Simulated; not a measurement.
Input:

```yaml
crystal:
  periodic: [false, false, false]
  atoms:
    - { symbol: Ge, position_ang: [-0.707132, 0.473798, -0.998668] }
    - { symbol: Cl, position_ang: [0.107226, -1.467061, -1.692773] }
    - { symbol: H, position_ang: [-1.53654, 0.996649, -2.20582] }
    - { symbol: H, position_ang: [-1.640335, 0.236417, 0.210823] }
    - { symbol: H, position_ang: [0.46193, 1.44324, -0.709574] }
    - { symbol: H, position_ang: [1.008701, -1.152848, 0.756561] }
    - { symbol: "N", position_ang: [0.978576, -0.520602, 1.560293] }
    - { symbol: H, position_ang: [-0.004623, -0.401313, 1.825666] }
    - { symbol: H, position_ang: [1.332196, 0.391719, 1.253491] }
magnetization:
  spin_polarized: true
basis:
  gaussian: { orbitals: def2-SVP }
hamiltonian:
  xc: blyp
  dispersion: d4
relax:
  f_tol: 0.03
  max_steps: 50
```

Run as:

```bash
$ dft run input.yaml --threads 2 --pin off --max-ram 3072MiB --backend cpu --events-out ev --progress --plain --runs-dir out
```

Hardware: 2 threads of Arm Neoverse V1, on a shared host.

**Question.** Roughly how long does this run take, and how much memory?

**Answer.** 17 s, with a peak of 0.16 GiB, for 6 ionic steps.
